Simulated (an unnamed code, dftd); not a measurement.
System: H₄BNO₂, charge 0, singlet. H4BNO2 (SMILES NB(O)O).
B3LYP-D3(BJ)/def2-TZVP minimum from the unnamed code:
```
B
O 1 1.3833
H 2 0.9591 1 115.57
O 1 1.3833 2 124.21 3 0.00
H 4 0.9591 1 115.57 2 0.00
N 1 1.4075 2 117.89 3 -180.00
H 6 1.0033 1 122.34 2 0.00
H 6 1.0033 7 115.31 1 -180.00
```

Wanted: enthalpy of formation at 298 K (by atomisation, with harmonic B3LYP-D3(BJ) thermal terms and the atoms' measured values of the G2/97 table; no spin-orbit terms), in kcal/mol. Open shells are spin-unrestricted; no spin-orbit coupling. Cores are frozen in correlated methods. Rows without X2C or -DK are non-relativistic. CBS(X,Y): correlation extrapolated as X^-3, Hartree-Fock from the larger set. A bracket is a step between two methods taken in the basis named. The functionals are non-relativistic, so their misses hold any scalar relativity. Double hybrids freeze cores in their MP2 part. '+ core + X2C': CCSD(T) terms for core correlation (cc-pwCVTZ) and scalar relativity (cc-pVTZ-DK). For partners of very few electrons the exact lower level stands in for a higher one.

```
level                                                                            program  enthalpy of formation at 298 K (kcal/mol)  difference against the last row
------------------------------------------------------------------------  --------------  -----------------------------------------  -------------------------------
HF/cc-pVQZ                                                                       unnamed                                       49.3                            233.3
B3LYP/def2-TZVPD                                                                 unnamed                                     -177.3                              6.7
r2SCANh-D4/def2-TZVPD                                                    unnamed + dftd4                                     -173.4                             10.6
r2SCANh/def2-TZVPD                                                               unnamed                                     -172.9                             11.1
CAM-B3LYP-D4/def2-TZVPD                                                  unnamed + dftd4                                     -187.2                             -3.2
wB97M-V/def2-TZVPD                                                               unnamed                                     -184.1                             -0.1
B2PLYP-D3(BJ)/def2-TZVPD                                                 unnamed + dftd3                                     -174.7                              9.3
B2GP-PLYP-D4/def2-TZVPD                                                  unnamed + dftd4                                     -171.1                             12.9
B2GP-PLYP/def2-TZVPD                                                             unnamed                                     -170.1                             13.9
CCSD/cc-pVTZ                                                                     unnamed                                     -145.3                             38.7
CCSD(T)/cc-pVDZ                                                                  unnamed                                     -107.8                             76.2
CCSDT(Q)/cc-pVDZ                                                                 unnamed                                     -108.6                             75.4
CCSD(T)/CBS(cc-pVTZ,cc-pVQZ) + [CCSDT(Q) - CCSD(T)]/cc-pVDZ + core + X2C         unnamed                                     -184.0                              0.0
```
